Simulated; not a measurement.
Reactions of C3H7Br, SMILES `CCCBr`.

Computed with an electronic-structure code on PBE0-D4/def2-TZVP structures; ΔE is electronic, products minus reactants. CCSD(T)/CBS is the MP2 limit (def2-TZVPP, def2-QZVPP) plus CCSD(T) − MP2 in def2-TZVPP, frozen cores. This one scheme is used for every species. DFT in def2-TZVPP. B3LYP here is the variant with VWN-RPA as its local correlation; programs differ in this. def2 core potentials past Kr. For Br, Hf, Se, Sn outer-core shells are correlated without core-valence functions, which leaves a few kJ/mol of doubt a bond. Scalar relativity is left out up to krypton. Each species was taken in one conformer, which may not be the lowest. Close contacts that the SMILES don't draw, and that count in the energies: H···Hf 2.67 Å in `CC[Se][Hf]([Cl])([Cl])[Cl]`.

```tsv
reaction	CCSD(T)/CBS(def2) (kJ/mol)
`CCCBr` + `FC([SiH3])Br` → `CC(F)([SiH3])Br` + `CCBr`	?
`CCCBr` + H₂ → `CBr` + `CC`	-48
`CCCBr` + `[Cl][Hf]([Cl])([Cl])[SeH]` → `CC[Se][Hf]([Cl])([Cl])[Cl]` + `CBr`	7
`CCCBr` + `N#CO` → `CCOC#N` + `CBr`	33
`CCCBr` + `CCCCOC` → `CCCCOCCCC` + HBr	-9
`CCCBr` + `FC(F)F` → `FC(F)(F)CBr` + `CC`	0
`CCCBr` + CH₃SH → `CCCSC` + HBr	?
`CCCBr` + `[NH2][SnH2][F]` → `C[NH][SnH2][F]` + `CCBr`	45
```

(1) Fill in the missing values. (Estimate.)

Largest T1 diagnostic: 0.014, for `N#CO`.

Answers

(1) The calculation gave: `CCCBr` + `FC([SiH3])Br` → `CC(F)([SiH3])Br` + `CCBr`: -20.7 kJ/mol; `CCCBr` + CH₃SH → `CCCSC` + HBr: -6.6 kJ/mol.

Wall times of runs on species here: PBE0-D4/def2-TZVP vibrational analysis (14 runs), 0.15 s to 4.7 min each. They ran on 2 to 4 threads of various AMD EPYC, Arm Neoverse and Intel Xeon processors (where recorded), plus one NVIDIA H100 GPU for one of the runs. Some shared hosts and GPUs; development build.
